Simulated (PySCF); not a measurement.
**Charge-transfer reorganisation: `O=[P@H]1C=CC(Cl)=C1`, C₄H₄ClOP**

Cartesian coordinates in Å; atom numbers follow the order of the lines, from 1:
```xyz
11

O    -1.123   -0.177    1.437
P    -0.003   -0.444    0.464
C     0.813    0.922   -0.428
C     2.143    0.787   -0.315
C     2.566   -0.366    0.511
Cl    4.256   -0.640    0.736
C     1.587   -1.122    1.032
H    -0.323   -1.332   -0.619
H     0.298    1.702   -0.989
H     2.889    1.439   -0.772
H     1.718   -1.999    1.663
```

Level of theory: PySCF, UKS PBE0/cc-pVDZ four-point reorganisation energy, gas phase. Geometry: PBE0/cc-pVDZ.

(1) What is the inner reorganisation energy for hole transfer, with the ionisation energy?

(2) What is the inner reorganisation energy for electron transfer, with the electron affinity?

Results:

(1) λ = 0.258 (surface of the oxidised species) + 0.340 (surface of the starting species) = 0.598 eV. The ionisation energy is 9.33 eV vertical and 9.07 eV adiabatic without zero-point energy; at the relaxed geometry of the oxidised species the two energies differ by 8.73 eV. Largest bond changes: C5–Cl6 1.727 → 1.678 Å, C5–C7 1.342 → 1.388 Å, C4–C5 1.480 → 1.455 Å, C3–C4 1.341 → 1.360 Å, O1–P2 1.508 → 1.524 Å. ⟨S²⟩ of the relaxed oxidised species 0.764.

(2) λ = 0.335 (surface of the reduced species) + 0.331 (surface of the starting species) = 0.666 eV. The electron affinity is 0.46 eV vertical and 0.79 eV adiabatic without zero-point energy; at the relaxed geometry of the reduced species the two energies differ by 1.12 eV. Largest bond changes: C4–C5 1.480 → 1.417 Å, C3–C4 1.341 → 1.396 Å, C5–C7 1.342 → 1.387 Å, C5–Cl6 1.727 → 1.770 Å, P2–C3 1.824 → 1.790 Å. ⟨S²⟩ of the relaxed reduced species 0.756.

The highest occupied orbital of the reduced species is unbound in this basis, so its energies are rough.

Timing: the PySCF run behind this (11 atoms in its input) took 4.4 s (wall time) on one thread of Arm Neoverse V1, with a peak memory of 0.63 GiB. The host was shared with other jobs.
